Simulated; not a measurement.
Species: Nb25+. Configuration: [Ne] 3s1.75 3p4 4s0.25 (fractional occupations, a model configuration). Calculated with a radial shooting solver on a logarithmic mesh with Libxc functionals: scalar-relativistic Kohn-Sham, PW91, spin-polarised, spherical densities, finite nucleus; open shells are filled with parallel spins first (spin-orbit coupling, left out, can overturn this in heavy ions); Fermi nuclear charge, rms radius 4.324 fm.

Normalised radial functions P(r) = r R(r), r in bohr:

```
   r/bohr * 3s down, o 3d down (the largest magnitude, 1.83, reaches the edge; | marks zero, & curves that meet)
 0.001983                             o  *
 0.002236                             o  *
 0.002521                             o  *
 0.002842                             o  *
 0.003205                             o   *
 0.003613                             o   *
 0.004074                             o    *
 0.004593                             o    *
 0.005179                             o    *
 0.005839                             o     *
 0.006584                             o     *
 0.007423                             o      *
  0.00837                             o      *
 0.009437                             o       *
  0.01064                             o       *
    0.012                             o        *
  0.01353                             o        *
  0.01525                             o        *
   0.0172                             o        *
  0.01939                             o        *
  0.02186                             o        *
  0.02465                             o       *
  0.02779                             o       *
  0.03133                             |o    *
  0.03533                             |o   *
  0.03983                             |o *
  0.04491                             * o
  0.05063                           * | o
  0.05664                        *    |  o
  0.06386                     *       |   o
    0.072                  *          |    o
  0.08118                *            |     o
  0.09153              *              |      o
   0.1032             *               |        o
   0.1164             *               |          o
   0.1312               *             |             o
   0.1479                  *          |               o
   0.1668                       *     |                  o
    0.188                             *                    o
    0.212                             |      *                o
    0.239                             |             *          o
   0.2695                             |                   *     o
   0.3039                             |                       * o
   0.3426                             |                        o *
   0.3863                             |                      o   *
   0.4356                             |                   o    *
   0.4911                             |               o    *
   0.5537                             |            o  *
   0.6243                             |        o  *
   0.7039                             |     o *
   0.7936                             |   &
   0.8948                             | &
    1.009                             |&
    1.138                             &
    1.283                             &
    1.446                             &
     1.63                             &
    1.838                             &
    2.073                             &
    2.337                             &
```

3s down: eigenvalue -1360.6 eV, 2 radial nodes at r = 0.0459, 0.187 bohr, <r> = 0.392 bohr, 90 % of the charge inside 0.569 bohr. 3d down (empty): eigenvalue -1154.5 eV, 0 radial nodes, <r> = 0.341 bohr, 90 % of the charge inside 0.522 bohr.

Timing: the run behind this took 0.21 s of wall time on one thread (processor not recorded).
